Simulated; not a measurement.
Results of a calculation; reference values are marked as such.
The holmium ion Ho+, configuration [Xe] 4f9 5d2 6s1 (not the ground configuration). Level of theory: scalar-relativistic Kohn-Sham, SCAN, spin-polarised, spherical densities, finite nucleus; open shells are filled with parallel spins first (spin-orbit coupling, left out, can overturn this in heavy ions); meta-GGA in the generalised Kohn-Sham scheme; Fermi nuclear charge, rms radius 5.2022 fm (a radial shooting solver on a logarithmic mesh with Libxc functionals).

Normalised radial functions P(r) = r R(r), r in bohr:

| r | 5s down | 4f up | 6s up |
|---|---|---|---|
| 0.0008721 | 0.0434 | 0.0000 | 0.0163 |
| 0.001182 | 0.0553 | 0.0000 | 0.0207 |
| 0.001602 | 0.0698 | 0.0000 | 0.0262 |
| 0.002154 | 0.0866 | 0.0000 | 0.0325 |
| 0.002919 | 0.1064 | 0.0000 | 0.0399 |
| 0.003956 | 0.1276 | 0.0000 | 0.0479 |
| 0.005361 | 0.1480 | 0.0000 | 0.0555 |
| 0.007266 | 0.1634 | 0.0000 | 0.0613 |
| 0.009847 | 0.1667 | 0.0000 | 0.0625 |
| 0.01324 | 0.1491 | 0.0001 | 0.0559 |
| 0.01794 | 0.0993 | 0.0004 | 0.0372 |
| 0.02432 | 0.0107 | 0.0011 | 0.0040 |
| 0.03296 | -0.1087 | 0.0032 | -0.0408 |
| 0.04466 | -0.2232 | 0.0090 | -0.0837 |
| 0.06053 | -0.2630 | 0.0238 | -0.0985 |
| 0.08204 | -0.1532 | 0.0589 | -0.0571 |
| 0.1103 | 0.0990 | 0.1318 | 0.0377 |
| 0.1495 | 0.3489 | 0.2723 | 0.1310 |
| 0.2026 | 0.3163 | 0.4963 | 0.1170 |
| 0.2746 | -0.0981 | 0.7843 | -0.0405 |
| 0.3721 | -0.5270 | 1.0503 | -0.1973 |
| 0.5043 | -0.4100 | 1.1709 | -0.1375 |
| 0.678 | 0.2604 | 1.0817 | 0.1262 |
| 0.9189 | 0.9249 | 0.8356 | 0.3335 |
| 1.245 | 1.0249 | 0.5391 | 0.2081 |
| 1.688 | 0.6633 | 0.2857 | -0.1970 |
| 2.287 | 0.2589 | 0.1239 | -0.5561 |
| 3.1 | 0.0575 | 0.0427 | -0.6341 |
| 4.168 | 0.0068 | 0.0108 | -0.4555 |
| 5.649 | 0.0003 | 0.0017 | -0.1971 |
| 7.656 | 0.0000 | 0.0001 | -0.0474 |
| 10.38 | 0.0000 | 0.0000 | -0.0056 |

5s down: eigenvalue -64.508 eV, 4 radial nodes at r = 0.0251, 0.0994, 0.259, 0.613 bohr, <r> = 1.25 bohr, 90 % of the charge inside 1.80 bohr. 4f up: eigenvalue -24.987 eV, 0 radial nodes, <r> = 0.747 bohr, 90 % of the charge inside 1.25 bohr. 6s up: eigenvalue -11.436 eV, 5 radial nodes at r = 0.0250, 0.0993, 0.258, 0.596, 1.48 bohr, <r> = 3.23 bohr, 90 % of the charge inside 4.68 bohr.

Empty levels of this run are not shown, since the potential may be unsettled where no density lies.

The calculation behind this took 0.3 s of wall time on one thread (processor not recorded).
